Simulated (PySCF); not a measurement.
**Fm⁸⁴⁺ (fermium, charge +84) across methods**

[Ne] 3s2 3p4, high-spin 3P determinant. Calculation: PySCF 2.14, in an even-tempered Gaussian basis (16 s from 31 bohr⁻², ratio 2.5; 10 p from 40 bohr⁻², ratio 2.5; 4 d from 160 bohr⁻², ratio 2.7; 4 f from 240 bohr⁻², ratio 2.7); no relativity, point nucleus.

```tsv
method	E (hartree)	mean ε 3s β (eV)	mean ε 3p α (eV)	mean ε 3p β (eV)	Σ⟨r²⟩ (bohr²)	⟨S²⟩
PBE	-21850.52	-11927.9	-11754.8	-11726.1	0.1653	2.000
LDA	-21838.99	-11924.5	-11751.4	-11722.0	0.1654	2.000
BLYP	-21851.79	-11928.1	-11755.3	-11726.7	0.1653	2.000
UHF	-21850.50745	-12003.8	-11836.5	-11801.1	0.1654	2.000
r2SCAN	-21851.10	-11932.2	-11762.2	-11729.8	0.1654	2.000
PBE0	-21850.70	-11947.4	-11775.7	-11745.3	0.1653	2.000
```

Q: Estimate the same row for B3LYP.

A: E (hartree) = -21850.90; mean ε 3s β (eV) = -11943.7; mean ε 3p α (eV) = -11771.8; mean ε 3p β (eV) = -11741.9; Σ⟨r²⟩ (bohr²) = 0.1653; ⟨S²⟩ = 2.000.

A non-relativistic calculation at this Z misses sizeable relativistic shifts. Spin-orbit coupling is strong in this species (close to jj coupling), so the high-spin LS determinant is a model state, not a physical level.
